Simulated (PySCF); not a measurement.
Intended: C3H10AlNO, singlet, at a GFN2-xTB geometry (such geometries of metal compounds can be far from the true shape), PySCF with BHANDHLYP/6-31G.

The PySCF input:
```python
from pyscf import gto, scf, dft

mol = gto.M(
    atom='''
Al   -0.562472    0.029085   -0.618412
H    -1.742420    0.527235   -1.427291
O     0.218381   -1.296259   -1.201206
C     0.880127   -2.422007   -1.700426
H     0.856406   -3.229186   -0.964175
H     0.392869   -2.764400   -2.616350
H     1.921416   -2.177250   -1.923992
N    -0.144493    0.934956    0.882820
C     0.916430    0.683666    1.837537
C    -0.952071    2.085537    1.229246
H     1.600817    1.538922    1.905207
H     0.511961    0.494218    2.840005
H     1.482229   -0.191948    1.517958
H    -1.438223    1.955931    2.203857
H    -0.349882    3.001447    1.268317
H    -1.725545    2.209138    0.467585
''',
    basis='6-31g',
    charge=0,
    spin=0,
    verbose=4,
)

mf = dft.RKS(mol)
mf = mf.define_xc_('0.5*HF + 0.5*B88, LYP', xctype='GGA')
mf.kernel()
```

Output, abridged:

```
PySCF version 2.14.0

[INPUT] verbose = 4
[INPUT] num. atoms = 16
[INPUT] num. electrons = 56
[INPUT] charge = 0
[INPUT] spin (= nelec alpha-beta = 2S) = 0
[INPUT] symmetry False subgroup None
[INPUT] Mole.unit = angstrom
[INPUT] Symbol           X                Y                Z      unit          X                Y                Z       unit  Magmom
[...]
nuclear repulsion = 294.155732885753
number of shells = 52
number of NR pGTOs = 196
number of NR cGTOs = 78
basis = 6-31g
ecp = {}

******** <class 'pyscf.dft.rks.RKS'> ********
method = RKS
initial guess = minao
damping factor = 0
level_shift factor = 0
DIIS = <class 'pyscf.scf.diis.CDIIS'>
diis_start_cycle = 1
diis_space = 8
diis_damp = 0
SCF conv_tol = 1e-09
SCF conv_tol_grad = None
SCF max_cycles = 50
direct_scf = True
direct_scf_tol = 1e-13
XC library pyscf.dft.libxc version 7.1.2
    S. Lehtola, C. Steigemann, M. J. T. Oliveira, and M. A. L. Marques,  SoftwareX 7, 1–5 (2018)
XC functionals = LDA,VWN
    P. A. M. Dirac,  Math. Proc. Cambridge Philos. Soc. 26, 376 (1930)
    F. Bloch,  Z. Phys. 57, 545 (1929)
    S. H. Vosko, L. Wilk, and M. Nusair,  Can. J. Phys. 58, 1200 (1980)
radial grids:
    Treutler-Ahlrichs [JCP 102, 346 (1995); DOI:10.1063/1.469408] (M4) radial grids

becke partition: Becke, JCP 88, 2547 (1988); DOI:10.1063/1.454033
pruning grids: <function nwchem_prune>
grids dens level: 3
symmetrized grids: False
atomic radii adjust function: <function treutler_atomic_radii_adjust>
small_rho_cutoff = 0
Set gradient conv threshold to 3.16228e-05
Initial guess from minao.
tot grids = 187600
init E= -466.934724147524
[...]
cycle= 1 E= -466.609554908964  delta_E= 0.325  |g|= 0.673  |ddm|= 3.96
[...]
cycle= 2 E= -466.233850601352  delta_E= 0.376  |g|= 1.43  |ddm|= 2.04
[...]
cycle= 3 E= -466.707531453211  delta_E= -0.474  |g|= 0.153  |ddm|= 1.52
[...]
cycle= 4 E= -466.708066785011  delta_E= -0.000535  |g|= 0.136  |ddm|= 0.264
[...]
cycle= 5 E= -466.711535343143  delta_E= -0.00347  |g|= 0.0708  |ddm|= 0.221
[...]
cycle= 6 E= -466.712597435661  delta_E= -0.00106  |g|= 0.0143  |ddm|= 0.0712
[...]
cycle= 7 E= -466.712648968575  delta_E= -5.15e-05  |g|= 0.0024  |ddm|= 0.0165
[...]
cycle= 8 E= -466.712651283001  delta_E= -2.31e-06  |g|= 0.000574  |ddm|= 0.00611
[...]
cycle= 9 E= -466.712651414037  delta_E= -1.31e-07  |g|= 0.000102  |ddm|= 0.00136
[...]
cycle= 10 E= -466.712651417172  delta_E= -3.14e-09  |g|= 3.98e-05  |ddm|= 0.000196
[...]
cycle= 11 E= -466.712651417567  delta_E= -3.94e-10  |g|= 1.35e-05  |ddm|= 4.75e-05
[...]
Extra cycle  E= -466.712651417331  delta_E= 2.36e-10  |g|= 3.43e-05  |ddm|= 4.81e-05
converged SCF energy = -466.712651417331
```

### Question
Why isn't this the intended calculation, and what should change?

### Answer
The hybrid was given through define_xc_ with an HF term. The run ends without an error, but the exact-exchange term is dropped: -466.71265 Eh against -492.52514 Eh for the correct input. Mend: mf.xc = 'bhandhlyp'.
```diff
 mf = dft.RKS(mol)
-mf = mf.define_xc_('0.5*HF + 0.5*B88, LYP', xctype='GGA')
+mf.xc = 'bhandhlyp'
 mf.kernel()
```
